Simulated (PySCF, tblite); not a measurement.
Isomers of [C7H14OP]+ (charge +1), one GFN2-xTB conformer each. Single-point energies are computed at PBE0/pcSseg-1 (PySCF, gas phase, no added dispersion term), electronic only.

| SMILES | GFN2-xTB relative energy (kJ/mol) |
| --- | --- |
| C[P+]1(C)CCC(=O)CC1 | 0.0 |
| C1C[PH+](C2CC2)CCO1 | 81.3 |
| C=C[C@@H]1C[P@@+]1(CC)CO | 235.1 |
| C#CC[P@@H+](CC)COC | 239.1 |
| C=C[PH+](C=C)CCCO | 207.0 |
| COC[PH2+]C1=CCCC1 | 114.8 |
| CC[PH+]1CCC(=O)CC1 | 36.5 |
| C=C[C@@H]1C[P@H+]1CCOC | 223.2 |

Conformers: `[CH3:1][P+:2]1([CH3:3])[CH2:4][CH2:5][C:6](=[O:7])[CH2:8][CH2:9]1` (charge +1) with C1–P2–C4–C5 -166°, P2–C4–C5–C6 56°, C4–C5–C6–O7 112°, C5–C6–C8–C9 67°; `[CH2:1]1[CH2:2][PH+:3]([CH:4]2[CH2:5][CH2:6]2)[CH2:7][CH2:8][O:9]1` (charge +1) with C2–P3–C4–C5 -17°, O9–C1–C2–P3 -13°, C1–C2–P3–C4 84°, P3–C4–C5–C6 105°, C2–P3–C7–C8 58°; `[CH2:1]=[CH:2][C@@H:3]1[CH2:4][P@@+:5]1([CH2:6][CH3:7])[CH2:8][OH:9]` (charge +1) with C1–C2–C3–C4 -151°, C4–P5–C6–C7 -161°, C4–P5–C8–O9 -90°, P5–C8–O9–H -177°; `[CH:1]#[C:2][CH2:3][P@@H+:4]([CH2:5][CH3:6])[CH2:7][O:8][CH3:9]` (charge +1) with C2–C3–P4–C5 180°, C3–P4–C5–C6 -60°, C3–P4–C7–O8 176°, P4–C7–O8–C9 180°; `[CH2:1]=[CH:2][PH+:3]([CH:4]=[CH2:5])[CH2:6][CH2:7][CH2:8][OH:9]` (charge +1) with C1–C2–P3–C4 -112°, C2–P3–C4–C5 115°, C2–P3–C6–C7 -63°, P3–C6–C7–C8 -38°, C6–C7–C8–O9 -36°; `[CH3:1][O:2][CH2:3][PH2+:4][C:5]1=[CH:6][CH2:7][CH2:8][CH2:9]1` (charge +1) with C1–O2–C3–P4 -177°, O2–C3–P4–C5 -61°, C3–P4–C5–C6 116°, C5–C6–C7–C8 -12°, C6–C7–C8–C9 20°, C7–C8–C9–C5 -20°, P4–C5–C9–C8 -167°; `[CH3:1][CH2:2][PH+:3]1[CH2:4][CH2:5][C:6](=[O:7])[CH2:8][CH2:9]1` (charge +1) with C1–C2–P3–C4 -60°, C2–P3–C4–C5 -173°, P3–C4–C5–C6 57°, C4–C5–C6–O7 111°, C5–C6–C8–C9 68°; `[CH2:1]=[CH:2][C@@H:3]1[CH2:4][P@H+:5]1[CH2:6][CH2:7][O:8][CH3:9]` (charge +1) with C1–C2–C3–C4 37°, C4–P5–C6–C7 155°, P5–C6–C7–O8 5°, C6–C7–O8–C9 -179°.

Problem. What does PBE0/pcSseg-1 give for the same structures?

Solution. 
```
                  SMILES  PBE0/pcSseg-1 E (Eh)  PBE0/pcSseg-1 (kJ/mol)  GFN2-xTB (kJ/mol)  point group
     C[P+]1(C)CCC(=O)CC1            -690.94064                     0.0                0.0           Cs
      CC[PH+]1CCC(=O)CC1            -690.91831                    58.6               36.5           C1
     C1C[PH+](C2CC2)CCO1            -690.87061                   183.9               81.3           C1
       COC[PH2+]C1=CCCC1            -690.85807                   216.8              114.8           C1
       C=C[PH+](C=C)CCCO            -690.85019                   237.5              207.0           C1
C=C[C@@H]1C[P@@+]1(CC)CO            -690.84441                   252.7              235.1           C1
  C=C[C@@H]1C[P@H+]1CCOC            -690.82096                   314.2              223.2           C1
      C#CC[P@@H+](CC)COC            -690.81512                   329.6              239.1           C1
```

Both levels put the same isomer lowest; measured from each level's own lowest isomer, the values differ by up to 102.6 kJ/mol (C1C[PH+](C2CC2)CCO1: 81.3 against 183.9). Neighbours under 21 kJ/mol apart (COC[PH2+]C1=CCCC1 and C=C[PH+](C=C)CCCO; C=C[PH+](C=C)CCCO and C=C[C@@H]1C[P@@+]1(CC)CO; C=C[C@@H]1C[P@H+]1CCOC and C#CC[P@@H+](CC)COC) can change places with a better method, another conformer or zero-point energy.

Problem. Which frontier levels and rotational constants go with these structures?

Solution. 
```csv
SMILES,"HOMO (eV, PBE0/pcSseg-1)",LUMO (eV),"A, B, C (MHz)"
C[P+]1(C)CCC(=O)CC1,-11.08,-4.59,"2385, 971.5, 917.9"
CC[PH+]1CCC(=O)CC1,-11.17,-4.72,"2984, 819.0, 708.2"
C1C[PH+](C2CC2)CCO1,-12.24,-3.65,"2196, 1149, 1092"
COC[PH2+]C1=CCCC1,-11.58,-5.08,"2384, 749.1, 688.9"
C=C[PH+](C=C)CCCO,-12.00,-5.41,"1645, 998.2, 807.0"
C=C[C@@H]1C[P@@+]1(CC)CO,-11.35,-4.99,"1994, 896.2, 722.4"
C=C[C@@H]1C[P@H+]1CCOC,-11.24,-4.65,"2095, 957.0, 730.7"
C#CC[P@@H+](CC)COC,-11.89,-3.99,"1331, 1026, 610.3"
```

Problem. What happens when harmonic zero-point energies from GFN2-xTB frequencies are added?

Solution. 
```
                  SMILES  ZPE (kJ/mol)  electronic (kJ/mol)  with ZPE (kJ/mol)
     C[P+]1(C)CCC(=O)CC1         506.6                  0.0                0.0
      CC[PH+]1CCC(=O)CC1         507.7                 58.6               59.7
     C1C[PH+](C2CC2)CCO1         510.8                183.9              188.1
       COC[PH2+]C1=CCCC1         501.5                216.8              211.7
       C=C[PH+](C=C)CCCO         498.1                237.5              229.0
C=C[C@@H]1C[P@@+]1(CC)CO         499.9                252.7              246.0
  C=C[C@@H]1C[P@H+]1CCOC         499.8                314.2              307.4
      C#CC[P@@H+](CC)COC         492.5                329.6              315.4
```

The zero-point energies span 18.3 kJ/mol. The order is unchanged.

Problem. As an exercise, what shares would exp(−E/RT) give at 2000 K from these electronic energies alone (no entropy, no degeneracies)?

Solution. RT = 16.629 kJ/mol: C[P+]1(C)CCC(=O)CC1 97.1 %, CC[PH+]1CCC(=O)CC1 2.9 %, C1C[PH+](C2CC2)CCO1 under 0.1 %, COC[PH2+]C1=CCCC1 under 0.1 %, C=C[PH+](C=C)CCCO under 0.1 %, C=C[C@@H]1C[P@@+]1(CC)CO under 0.1 %, C=C[C@@H]1C[P@H+]1CCOC under 0.1 %, C#CC[P@@H+](CC)COC under 0.1 %.

Wall time of the runs with 23 atoms in the input, where recorded: PBE0/pcSseg-1 NMR shielding in PySCF (8 runs), 48 s to 2.3 min each. They ran on one thread of various Arm Neoverse processors (where recorded). Some hosts were shared with other jobs, which can slow a run.
